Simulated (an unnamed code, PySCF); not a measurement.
Ge(H)2(Et)(OH) (C2H8GeO), SMILES C[CH2][GeH2][OH].

Coordinates come from a PBE-D3(BJ)/def2-SVP optimisation. The structure was generated by enumeration, and PubChem lists no compound with its InChIKey, so it may never have been made. Other conformers were not sampled.

Vertical ionisation energy (IE) and electron affinity (EA) in eV. Rows of orbital energies are one-electron estimates. Where ΔSCF, EOM or ADC give a negative EA the extra electron is unbound and the value depends on the basis.

```tsv
level	IE	EA
−ε(HOMO), −ε(LUMO), PBE0/def2-TZVP (PySCF)	7.84	-0.32
−ε(HOMO), −ε(LUMO), PBE/def2-TZVP (PySCF)	6.42	0.57
ΔSCF, PBE0/def2-SVPD (unnamed code), final states of multiplicity 2 and 2	9.93	-1.33
ΔSCF, PBE/def2-SVPD (unnamed code), final states of multiplicity 2 and 2	9.54	-1.15
```

### Question
What vertical singlet–triplet gap does ΔSCF give with PBE0/def2-SVPD (unnamed code) and with PBE/def2-SVPD (unnamed code)? (The exact figures need the calculation; the answer reports its results.)

### Answer
6.15 and 5.67 eV (triplet above singlet where positive).
